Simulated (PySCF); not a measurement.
# Trend along the halogens: MCa cations

r²SCAN with double-zeta basis sets in PySCF, for the lowest determinant that a PBE0 search found; no spin–orbit coupling. De refers to high-spin ground-configuration atoms (the charge goes to the atom of lower measured ionisation energy or higher electron affinity, which is not always the lowest computed limit). A positive dipole points towards Ca; it is taken about the centre of mass and depends on that origin.

| M | basis | charged atom | state (unpaired electrons) | Re (Å) | ωe (cm⁻¹) | De (eV) | μ (D) |
| --- | --- | --- | --- | --- | --- | --- | --- |
| F | pcseg-1 | Ca+ | singlet (closed shell) | 1.878 | 720 | 6.19 | 8.19 |
| Cl | def2-SVP | Ca+ | singlet (closed shell) | 2.328 | 459 | 4.77 | 10.53 |
| Br | x2c-SVPall | Ca+ | singlet (closed shell) | 2.473 | 353 | 4.18 | 12.88 |
| I | def2-SVP | Ca+ | singlet (closed shell) | 2.697 | 295 | 3.52 | 14.32 |
| At | def2-SVP | Ca+ | singlet (closed shell) | 2.784 | 269 | n/a | 15.09 |

The shortest bond is that of CaF⁺ (1.878 Å), the longest that of CaAt⁺ (2.784 Å).

The rows differ in basis set, which adds steps of its own.

Down a group the atoms grow and get heavier, so bonds lengthen and wavenumbers fall; this series shows no clear exception.

These are scalar-relativistic numbers at best; spin–orbit coupling would shift them, the dissociation energy most. For an ion De counts to the pair picked by the measured ionisation energies or electron affinities, which need not be the lowest pair at this level.
